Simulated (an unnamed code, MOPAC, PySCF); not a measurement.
Molecule: BH2S3, net charge 0, doublet state. SMILES: B(S)([S])S
Geometry: optimised at B3LYP-D3(BJ)/def2-TZVP (unnamed code).

Unscaled harmonic wavenumbers (cm⁻¹) in rising order, each level at the stationary point that it reaches from this structure (no distance between atoms moves by over 0.3 Å); the order of modes can differ between levels, and a negative number is imaginary. B3LYP-D3(BJ)/def2-TZVP (PySCF, at the structure above): 138, 175, 203, 332, 406, 442, 768, 787, 902, 1032, 2669, 2669.

AM1 (MOPAC): 90, 172, 197, 360, 437, 488, 797, 821, 970, 1069, 2008, 2009. Zero-point energy 13.5 against 15.0 kcal/mol; where all levels lie over 400 cm⁻¹, the wavenumbers are on average 0.985 times those of B3LYP-D3(BJ)/def2-TZVP.

HF/6-31G* (unnamed code): 206, 223, 226, 380, 447, 460, 848, 856, 1003, 1127, 2914, 2915. Zero-point energy 16.6 against 15.0 kcal/mol; where all levels lie over 400 cm⁻¹, the wavenumbers are on average 1.090 times those of B3LYP-D3(BJ)/def2-TZVP.
